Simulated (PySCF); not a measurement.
C₃H₆F₂Si, SMILES C=C[Si](C)(F)F (PBE0/def2-SVP optimised geometry):

```
12

C     -1.281     0.609     1.027
C     -0.587     0.103     0.000
Si     0.031    -1.639     0.000
C     -0.544    -2.698    -1.401
F      1.653    -1.639     0.000
F     -0.417    -2.308     1.409
H     -1.505     0.009     1.916
H     -1.653     1.639     1.028
H     -0.387     0.745    -0.868
H     -0.113    -3.709    -1.328
H     -0.237    -2.266    -2.366
H     -1.641    -2.788    -1.400
```

Method: PBE0/def2-TZVP (PySCF).

Problem. What are the frontier orbital energies and the dipole moment?

Solution. HOMO-2 -10.41 eV, HOMO-1 -9.00 eV, HOMO -8.40 eV, LUMO -0.86 eV, LUMO+1 1.18 eV; dipole moment 2.48 D.

On the same geometry PBE/def2-TZVP (PySCF 2.14.0) gives HOMO-2 -8.84 eV, HOMO-1 -7.57 eV, HOMO -7.25 eV, LUMO -1.86 eV, LUMO+1 0.32 eV; dipole moment 2.36 D.

Meta-Löwdin charges at PBE0/def2-TZVP: C1 -0.20, C2 -0.41, Si3 1.44, C4 -0.65, F5 -0.51, F6 -0.51, H7 0.13, H8 0.13, H9 0.13, H10 0.15, H11 0.14, H12 0.14.
